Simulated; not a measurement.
Relaxation of a periodic cell of 21 atoms, B9H2N9O (surface hBN monolayer, adsorbate H2O), to a largest force component of 0.03 eV/Å in at most 60 steps.

Level of theory: DFT PBE, scalar-relativistic, plane waves, PAW. Settings: cutoff 420 eV, k mesh 2x2x1, gaussian smearing 0.02 eV, no spin polarisation.

```xyz
21
Lattice="7.5300 0.0000 0.0000 -3.7650 6.5212 0.0000 0.0000 0.0000 13.0000" Properties=species:S:1:pos:R:3
B 0.000 0.000 1.000
N 1.255 0.725 1.000
B -1.255 2.174 1.000
N 0.000 2.898 1.000
B -2.510 4.347 1.000
N -1.255 5.072 1.000
B 2.510 0.000 1.000
N 3.765 0.725 1.000
B 1.255 2.174 1.000
N 2.510 2.898 1.000
B 0.000 4.347 1.000
N 1.255 5.072 1.000
B 5.020 0.000 1.000
N 6.275 0.725 1.000
B 3.765 2.174 1.000
N 5.020 2.898 1.000
B 2.510 4.347 1.000
N 3.765 5.072 1.000
O 2.423 3.606 2.340
H 1.714 4.221 2.540
H 2.060 2.741 2.540
```

Task: Where does it end, and by what steps?

Result: It converged. The force dipped under the threshold on the way, but the program's further checks kept it going. Limits of this set-up: slab without dipole correction, no dispersion correction for a molecule that may bind weakly. After 26 steps the energy has fallen by 9.325 eV; H20 moved furthest, 2.10 Å. The start is strongly strained (largest force component 19 eV/Å), so its close contacts needn't be bonds. Parted: N10–O19, B17–O19.

```json
{"step": "0", "energy less start (eV)": "0.0000", "largest force component (eV/Å)": "19.031", "accepted": "yes"}
{"step": "1", "energy less start (eV)": "-5.4327", "largest force component (eV/Å)": "9.133", "accepted": "yes"}
{"step": "2", "energy less start (eV)": "-7.6442", "largest force component (eV/Å)": "3.087", "accepted": "yes"}
{"step": "3", "energy less start (eV)": "-8.2099", "largest force component (eV/Å)": "1.279", "accepted": "yes"}
{"step": "4", "energy less start (eV)": "-8.5789", "largest force component (eV/Å)": "0.919", "accepted": "yes"}
{"step": "5", "energy less start (eV)": "-8.8607", "largest force component (eV/Å)": "0.708", "accepted": "yes"}
{"step": "6", "energy less start (eV)": "-9.0674", "largest force component (eV/Å)": "0.813", "accepted": "yes"}
{"step": "7", "energy less start (eV)": "-9.1991", "largest force component (eV/Å)": "0.448", "accepted": "yes"}
{"step": "8", "energy less start (eV)": "-9.2598", "largest force component (eV/Å)": "0.239", "accepted": "yes"}
{"step": "9", "energy less start (eV)": "-9.2850", "largest force component (eV/Å)": "0.195", "accepted": "yes"}
{"step": "10", "energy less start (eV)": "-9.3044", "largest force component (eV/Å)": "0.127", "accepted": "yes"}
{"step": "11", "energy less start (eV)": "-9.3112", "largest force component (eV/Å)": "0.069", "accepted": "yes"}
{"step": "12", "energy less start (eV)": "-9.3150", "largest force component (eV/Å)": "0.012", "accepted": "yes"}
{"step": "13", "energy less start (eV)": "-9.3150", "largest force component (eV/Å)": "0.012", "accepted": "yes"}
{"step": "14", "energy less start (eV)": "-9.3070", "largest force component (eV/Å)": "0.783", "accepted": "no"}
{"step": "15", "energy less start (eV)": "-9.3133", "largest force component (eV/Å)": "0.467", "accepted": "no"}
{"step": "16", "energy less start (eV)": "-9.3158", "largest force component (eV/Å)": "0.021", "accepted": "yes"}
{"step": "17", "energy less start (eV)": "-9.3172", "largest force component (eV/Å)": "0.127", "accepted": "yes"}
{"step": "18", "energy less start (eV)": "-9.3175", "largest force component (eV/Å)": "0.283", "accepted": "yes"}
{"step": "19", "energy less start (eV)": "-9.3197", "largest force component (eV/Å)": "0.140", "accepted": "yes"}
{"step": "20", "energy less start (eV)": "-9.3208", "largest force component (eV/Å)": "0.007", "accepted": "yes"}
{"step": "21", "energy less start (eV)": "-9.3208", "largest force component (eV/Å)": "0.008", "accepted": "yes"}
{"step": "22", "energy less start (eV)": "-9.3226", "largest force component (eV/Å)": "0.174", "accepted": "yes"}
{"step": "23", "energy less start (eV)": "-9.3230", "largest force component (eV/Å)": "0.301", "accepted": "yes"}
{"step": "24", "energy less start (eV)": "-9.3240", "largest force component (eV/Å)": "0.108", "accepted": "yes"}
{"step": "25", "energy less start (eV)": "-9.3250", "largest force component (eV/Å)": "0.019", "accepted": "yes"}
{"step": "26", "energy less start (eV)": "-9.3250", "largest force component (eV/Å)": "0.019", "accepted": "yes"}
```

```xyz
21
Lattice="7.5300 0.0000 0.0000 -3.7650 6.5212 0.0000 0.0000 0.0000 13.0000" Properties=species:S:1:pos:R:3
B -0.037 0.017 0.738
N 1.218 0.742 0.743
B -1.292 2.191 0.742
N -0.037 2.916 0.746
B -2.547 4.366 0.740
N -1.292 5.090 0.738
B 2.474 0.017 0.743
N 3.728 0.742 0.743
B 1.216 2.190 0.753
N 2.473 2.917 0.784
B -0.037 4.366 0.740
N 1.218 5.090 0.736
B 4.984 0.018 0.739
N 6.238 0.742 0.737
B 3.732 2.190 0.754
N 4.983 2.916 0.741
B 2.474 4.369 0.748
N 3.728 5.090 0.732
O 2.640 3.460 4.182
H 1.766 3.637 4.561
H 2.451 3.151 3.280
```

Whether the end is a true minimum wasn't checked by a vibrational analysis.

Run time: 3 min on 1 thread of Intel(R) Xeon(R) Platinum 8259CL CPU @ 2.50GHz (Skylake/Cascade Lake), with other jobs on the host, peak memory 0.8 GiB.
